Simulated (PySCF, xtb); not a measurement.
One start, two levels: [InHF]+, start shape: bent 90.

```xyz
3

In    -0.2822    -0.5447    -0.6648
H      0.0404     1.2062    -0.6468
F      0.2418    -0.6615     1.3116
```
Charge +1, spin multiplicity 1.

With GFN2-xTB as run in xtb 6.7.1 the first stationary point (minimum) lies 0.80 eV below the start; the intended bonds are there, in a shape that is linear; point group C∞v.

### Question
What does B3LYP-D3(BJ)/def2-SVP with def2 ECPs, restricted, density fitting as run in PySCF 2.14.0 give from the same start?

### Answer
The same connectivity: the first stationary point (minimum) lies 1.74 eV below the start; the intended bonds are there, in a shape that is linear; point group C∞v.
Distances (Å): In1–H2 1.661, In1–F3 1.890; angles (°): H2–In1–F3 180.0.  Bonds are judged by distance (1.2 times the sum of covalent radii, 1.32 for bridging hydrogen, 1.5 where pieces are held stiffly; atoms across a flat four-ring of two O, N, S or halogen bridges, and doubly bridged s-block atoms, are not joined).
